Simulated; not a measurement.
Input:

Input:
```yaml
crystal:
  periodic: [false, false, false]
  atoms:
    - {symbol: C, position_ang: [-1.95801932, 0.18285664, 0.38525923]}
    - {symbol: C, position_ang: [-0.69479984, 0.60548378, -0.25057466]}
    - {symbol: C, position_ang: [0.53306484, -0.12471395, -0.05151133]}
    - {symbol: O, position_ang: [0.65649707, -1.12473274, 0.63059536]}
    - {symbol: O, position_ang: [1.58427789, 0.42631052, -0.72147723]}
    - {symbol: H, position_ang: [-2.35644705, 0.97667557, 1.02777498]}
    - {symbol: H, position_ang: [-1.81268154, -0.71582245, 0.98147414]}
    - {symbol: H, position_ang: [-2.72983195, -0.00911014, -0.36896537]}
    - {symbol: H, position_ang: [-0.66378600, 1.48166985, -0.88476697]}
    - {symbol: H, position_ang: [2.35507267, -0.12779394, -0.52750141]}
basis:
  gaussian:
    orbitals: def2-TZVPD
hamiltonian:
  xc: {name: r2SCAN0}
magnetization: {spin_polarized: true, initial_magnetization: 1}
output: {forces: true}
```

### Question
What final total energy does it print?

### Answer
-267.68246 Eh (r2SCAN0/def2-TZVPD). The basis has 236 functions.
